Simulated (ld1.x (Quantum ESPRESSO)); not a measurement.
U, TM: configuration errors across variants

```json
{
 "Element": "uranium (U)",
 "Generator": "ld1.x (Quantum ESPRESSO) 7.5",
 "Type": "norm-conserving Troullier–Martins (Kleinman–Bylander form)",
 "Functional": "PBE",
 "Relativity": "scalar-relativistic",
 "Frozen core": "[Xe] 4f14 5d10 6s2",
 "Valence charge": "12",
 "Reference configuration": "5f3 6p6 6d1.5 7s1.5 7p0",
 "Partial waves": "6p (bound): rc 1.65 bohr; 6d (bound): rc 3.25 bohr; 5f (bound): rc 1.40 bohr; 7s (bound): rc 2.60 bohr",
 "Local potential": "the s channel",
 "Core correction": "none"
}
```

All-electron excitation energies from the reference (eV): (1) 5f3 6p6 6d1 7s2 7p0 -0.971; (2) 5f3 6p6 6d1 7s1 7p0 5.735; (3) 5f3 6p6 6d1 7s0 7p0 17.783; (4) 5f3 6p6 6d1 7s1.5 7p0 1.750; (5) 5f2 6p6 6d1 7s2 7p0 7.526; (6) 5f2 6p6 6d0 7s0 7p0 68.601; (7) 5f4 6p6 6d0 7s2 7p0 -1.074.

3 further variants failed, have other tests or another functional or relativity, and are left out.

Errors AE − PS in meV (a dash: test not solved or not reliable):

```tsv
change	(1)	(2)	(3)	(4)	(5)	(6)	(7)	bound ghosts
base	-0.4	+6.3	-5.8	+1.9	+515	-398	-157	none
wave 6d (bound): rc 3.25 bohr becomes 6d (bound): rc 3.14 bohr	-0.4	+6.3	-5.8	+1.9	+515	-396	-157	none
wave 5f (bound): rc 1.40 bohr becomes 5f (bound): rc 1.86 bohr	-0.4	+6.4	-7.3	+2.0	+586	-357	-126	none
all radii scaled by about 1.27 (s 3.30, p 2.10, d 4.12, f 1.78 bohr)	-0.8	-2.0	-17	-0.3	-272	-174	-190	none
```

Question: Give the same row for: core correction a·sin(br)/r model core inside 1.42 bohr.

Answer: -0.7, +4.4, -20, +1.5, +426, -577, -206; bound ghosts: none.

Timing: 5 timed runs behind this needed 5.4 to 8.3 s of wall time each (median 5.6 s), on one thread (processor not recorded).
